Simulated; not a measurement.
Born–Oppenheimer molecular dynamics of Cl2H2OSn (6 atoms, charge 0, multiplicity 1). It starts at the highest image of a converged band. Of that band: Neighbouring images differ by up to 1.6 eV, so the band resolves the path poorly. A vibrational analysis at the climbing image gives one clearly imaginary mode, 1151i cm⁻¹: a first-order saddle point.

The calculation used RKS CAM-B3LYP-D4/def2-SVP.

| Item | Value |
| --- | --- |
| ensemble | NVE (velocity Verlet) |
| time step | 0.5 fs |
| steps asked | 200 |
| starting velocities drawn for | 300 K |
| seed | 7459 |

First frame:

```xyz
6
Properties=species:S:1:pos:R:3
Sn -0.346 -0.063 0.550
H 0.980 -0.014 1.707
Cl 2.231 0.162 0.350
O -1.114 1.484 -0.376
H -1.345 1.308 -1.300
Cl -0.914 -1.875 -0.835
```

(1) How far do the bonds stretch over the last three quarters of this one trajectory? (Pairs bonded in most of those frames.)

Answers

(1) 
```
   bond  mean (Å)  spread (Å)  shortest  longest
 Sn1–H2     1.798       0.111      1.56     1.99
Sn1–Cl3     2.354       0.104      2.22     2.56
 Sn1–O4     1.965       0.012      1.94     1.98
Sn1–Cl6     2.338       0.014      2.32     2.37
  O4–H5     0.971       0.015      0.94     1.00
```

Mean temperature of the second half: 2181 K. The conserved energy stayed within 0.24 meV per atom of its start (net change -0.046 meV per atom), so the integration is sound. The kinetic energy rose, since the run started high on the potential surface and went downhill. A run of 0.1 ps of so small a system gives no equilibrium averages. The orbitals stay closed-shell, which can raise the energy where a bond breaks towards radicals; this wasn't checked here.

The run took 8.7 min on 2 threads of Arm Neoverse V1, with other jobs on the host, peak memory 0.22 GiB.
